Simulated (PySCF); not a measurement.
Q: Write Cartesian coordinates for `O=[N+]([O-])c1ccc(Br)cc1` as optimised with PBE0-D3(BJ)/def2-SVP.

A: 
```xyz
14
C6H4BrNO2 angstrom
O     -3.385    0.746    0.466
N     -2.813   -0.297    0.239
O     -3.351   -1.370    0.083
C     -1.349   -0.257    0.147
C     -0.693    0.954    0.347
C      0.693    0.992    0.258
C      1.394   -0.182   -0.032
Br     3.269   -0.130   -0.157
C      0.726   -1.393   -0.231
C     -0.660   -1.430   -0.139
H     -1.278    1.846    0.569
H      1.233    1.927    0.411
H      1.291   -2.298   -0.456
H     -1.220   -2.354   -0.287
```

Orientation and origin are arbitrary. Atoms count from 1 in this order. Of the pairs four or more bonds apart, O3···H14 is among the closest relative to their van der Waals radii: 2.38 Å, 87 % of the sum of Bondi's values. The 10 heavy atoms lie in one plane (0.010 Å rms). N2 (nitro nitrogen) is planar (angles 125.3°, 117.4° and 117.4°, sum 360.0°, 0.00 Å off the plane of its three neighbours). The 6-membered ring C4–C5–C6–C7–C9–C10 has internal angles of 119.0° to 122.0° (sum 720°, against 720° for a flat polygon); it is planar, 0.00 Å rms from its mean plane, widest ring torsion 0°.

Bonds between heavy atoms (Å): O1=N2 1.210, N2–O3 1.211, N2–C4 1.468, C4–C5 1.391, C5–C6 1.390, C6–C7 1.397, C7–Br8 1.880, C7–C9 1.397, C9–C10 1.390, C4–C10 1.391.

Computed geometry: PBE0-D3(BJ)/def2-SVP, gas phase.

Point group: C2v (tolerance 0.08 Å). Stationary, but not proved a minimum.

Cost: the calculation behind this (14 atoms in its input) needed 86 s on one thread of Arm Neoverse V2, with a peak memory of 1.6 GiB. The host was shared with other jobs, which can slow a run.
